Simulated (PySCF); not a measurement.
Precursor series Ti F-CH3. All species are isolated molecules in the gas phase. One relaxed conformer stands for each flexible species; it need not be the lowest.

The numbers are results of TPSSh-D3(BJ)/def2-TZVP // BP86-D3(BJ)/def2-SVP (PySCF), not measurements. All candidates: neutral, multiplicity 1. 

```json
{
  "LUMO": "-3.11 eV",
  "HOMO–LUMO gap": "4.93 eV",
  "HOMO": "-8.04 eV"
}
```

Problem. Which member has these values?
A. [Ti(F)(CH3)3]
B. [Ti(CH3)4]
C. [Ti(F)3(CH3)]
D. [Ti(F)4]

Solution. C, [Ti(F)3(CH3)]. The others give [Ti(F)(CH3)3]: -2.36 eV, 4.76 eV, -7.13 eV; [Ti(F)4]: -3.72 eV, 7.66 eV, -11.38 eV; [Ti(CH3)4]: -2.00 eV, 4.77 eV, -6.78 eV
